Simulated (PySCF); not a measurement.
Several molecules and their computed UV-vis stick spectra, shuffled. The calculation used TDDFT B3LYP/def2-SVPD, vertical, gas phase, core orbitals frozen in the response in PySCF 2.14.0, density-fitted response routines. Geometries: GFN2-xTB; one conformer of each isolated species. Triplets are in the Tamm–Dancoff approximation.

A. `Cc1cpc(C=O)o1`
B. `C1P(=S)(C#C)C1`
C. `COCP=C=O`
D. `CC(=O)C1=CP=CO1`
E. `CCc1cn(C)cp1`

Lowest singlet levels (six at most, fewer where fewer were computed) with oscillator strengths:

1. 293 nm (f 0.002); 271 nm (f 0.044); 266 nm (f 0.000); 262 nm (f 0.030); 229 nm (f 0.019); 213 nm (f 0.001); T1 3.94 eV
2. 233 nm (f 0.011); 229 nm (f 0.006); 228 nm (f 0.092); 212 nm (f 0.013); 211 nm (f 0.030); 207 nm (f 0.049); T1 3.63 eV
3. 416 nm (f 0.001); 286 nm (f 0.026); 228 nm (f 0.011); 225 nm (f 0.078); 205 nm (f 0.048); 200 nm (f 0.010); T1 2.64 eV
4. 329 nm (f 0.000); 270 nm (f 0.188); 238 nm (f 0.002); 238 nm (f 0.068); 229 nm (f 0.000); 211 nm (f 0.216); T1 3.06 eV
5. 378 nm (f 0.001); 296 nm (f 0.235); 255 nm (f 0.010); 248 nm (f 0.036); 202 nm (f 0.004); 199 nm (f 0.000); T1 2.46 eV

**Question.** Match each spectrum to its molecule.

**Answer.** 1 = B, 2 = E, 3 = C, 4 = D, 5 = A.
- A: S1 at 3.28 eV, HOMO-1→LUMO (98%); Löwdin shares by element: HOMO carbon 43% or more, phosphorus 18%, oxygen 13% or more (atoms not listed hold the other 26%); LUMO carbon 30% or more, phosphorus 28%, oxygen 17% or more (atoms not listed hold the other 25%); HOMO -6.94 and LUMO -2.63 eV; point group Cs, 1 of its 6 listed states under f = 0.0005.
- B: S1 at 4.24 eV, HOMO→LUMO+1 (98%); Löwdin shares by element: HOMO sulfur 65%, carbon 16% or more, phosphorus 15%; LUMO (one of a set within 0.03 eV) carbon 58% or more, phosphorus 18% (atoms not listed hold the other 24%); HOMO -6.31 and LUMO -1.07 eV; point group Cs, 1 of its 6 listed states under f = 0.0005.
- C: S1 at 2.98 eV, HOMO→LUMO (100%); Löwdin shares by element: HOMO phosphorus 47%, carbon 30% or more, oxygen 16% or more; LUMO carbon 47% or more, oxygen 27% or more, phosphorus 19%; HOMO -6.55 and LUMO -2.10 eV.
- D: S1 at 3.77 eV, HOMO-1→LUMO (95%); Löwdin shares by element: HOMO carbon 48% or more, phosphorus 23%, oxygen 8% or more (atoms not listed hold the other 20%); LUMO carbon 45% or more, oxygen 19% or more (atoms not listed hold the other 36%); HOMO -7.13 and LUMO -2.21 eV; point group Cs, 2 of its 6 listed states under f = 0.0005.
- E: S1 at 5.32 eV, HOMO-1→LUMO (62%), HOMO→LUMO+2 (34%); Löwdin shares by element: HOMO carbon 38% or more, phosphorus 35%, nitrogen 12%; LUMO carbon 36% or more, phosphorus 33%, nitrogen 16% (atoms not listed hold the other 15%); HOMO -5.95 and LUMO -0.26 eV.

Run times: 5 timed runs behind this (TDDFT B3LYP/def2-SVPD; inputs of 11 to 18 atoms) took 16 s to 2.1 min of wall time each (median 82 s), on one thread (processor not recorded).
